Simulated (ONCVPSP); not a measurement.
Transferability test, ONCV potential for neptunium (Np)

ONCVPSP 4.0.1 input, shortened (lines: element, Z, core and valence counts, functional; n l f; lmax; l rc ep ncon nbas qcut; lloc lpopt rc5 dvloc0; l nproj debl; icmod fcfact rcfact), PBEsol, scalar-relativistic:

```
  Np 93.00   13    5  -116133      upf
    1    0    2.00
    2    0    2.00
    2    1    6.00
    3    0    2.00
    3    1    6.00
    3    2   10.00
    4    0    2.00
    4    1    6.00
    4    2   10.00
    4    3   14.00
    5    0    2.00
    5    1    6.00
    5    2   10.00
    5    3    4.00
    6    0    2.00
    6    1    6.00
    6    2    1.00
    7    0    2.00
    3
    0    1.95    0.00    4    8    4.70
    1    1.90    0.00    4    8    4.30
    2    4.00    0.00    4    8    4.20
    3    1.20    0.00    4    8   10.20
    3    5    1.20    0.00
    0    2    1.20
    1    1    3.50
    2    2    2.70
    3    0    3.40
    0    0.00    0.00
```

Energies are relative to the spin-unpolarised reference configuration 5f4 6s2 6p6 6d1 7s2; without spin polarisation the order of configurations can differ from experiment. Not all tests gave a result: 1 of 4 tests not solved or not reliable.

```tsv
valence configuration	charge	ΔE all-electron (eV)	error AE − PS (meV)
5f4 6s2 6p6 6d1 7s1	+1	6.856	-4.2
5f4 6s2 6p6 6d1 7s0	+2	19.093	-12
5f4 6s2 6p6 6d2 7s1	0	2.119	-6.0
```

Levels in the configuration 5f4 6s2 6p6 6d2 7s1:

```tsv
level	all-electron (eV)	pseudo (eV)
5f	-3.490	-3.525
6s	-49.158	-49.188
6p	-23.232	-23.235
6d	-1.838	-1.835
7s	-4.023	-4.026
```

Note: ghosts flagged at negative energy: s at -141.2 eV, p at -106.1 eV; GHOST(+) flagged for d at 77.6 eV. A true bound ghost makes a file unfit for plane-wave use.

Run time: the ONCVPSP run behind this took 8.8 s of wall time on one thread (processor not recorded).
